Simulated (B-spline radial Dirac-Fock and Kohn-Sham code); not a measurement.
**Magnetic form factor of the 4d shell of U⁴⁷⁺**

System: uranium as U⁴⁷⁺ in the configuration [Kr] 4d9.

Input of the calculation (task.json; shells as n, l, electrons):

```json
{"items": [{
  "Z": 92,
  "q": 47,
  "cfg": [[1, 0, 2], [2, 0, 2], [2, 1, 6], [3, 0, 2], [3, 1, 6], [3, 2, 10], [4, 0, 2], [4, 1, 6], [4, 2, 9]],
  "A": 238,
  "rrms": 5.8571,
  "do": ["scatter"],
  "s": [0.0, 0.05, 0.1, 0.15, 0.2, 0.25, 0.3, 0.35, 0.4, 0.45, 0.5, 0.6, 0.7, 0.8, 0.9, 1.0, 1.1, 1.2, 1.4, 1.6, 1.8, 2.0, 2.5, 3.0, 3.5, 4.0, 5.0, 6.0],
  "pz": [0, 0.1, 0.14, 0.21, 0.3, 0.44, 0.64, 0.92, 1.3, 1.9, 2.8, 4.1, 5.9, 8.5, 12.0, 18.0, 26.0, 37.0, 54.0, 78.0, 110.0],
  "hv_scatter": [2000, 8047.8, 17479.3, 20000, 30000, 50000, 100000, 1000000]
}]}
```

Launch: `python xray_run.py task.json out`

Model: Dirac-Fock densities. Program: a B-spline atomic structure program. ⟨j_K⟩ is the integral of the 4d radial density with the spherical Bessel function j_K(4πsr), s = sin θ/λ.

```tsv
s (Å⁻¹)	⟨j0⟩	⟨j2⟩	⟨j4⟩
0	1.0000	0.0000	0.0000
0.05	0.9979	0.0008	0.0000
0.1	0.9916	0.0034	0.0000
0.15	0.9811	0.0075	0.0000
0.2	0.9666	0.0133	0.0001
0.25	0.9482	0.0205	0.0002
0.3	0.9262	0.0291	0.0003
0.35	0.9008	0.0389	0.0006
0.4	0.8721	0.0498	0.0010
0.45	0.8407	0.0617	0.0015
0.5	0.8067	0.0742	0.0022
0.6	0.7325	0.1008	0.0044
0.7	0.6524	0.1281	0.0078
0.8	0.5694	0.1546	0.0124
0.9	0.4863	0.1788	0.0184
1	0.4056	0.1997	0.0259
1.1	0.3294	0.2163	0.0346
1.2	0.2597	0.2280	0.0445
1.4	0.1438	0.2359	0.0663
1.6	0.0627	0.2242	0.0883
```

Radial moments of the shell: ⟨r²⟩ = 0.1150, ⟨r⁴⟩ = 0.01939, ⟨r⁶⟩ = 0.004310 in powers of bohr.
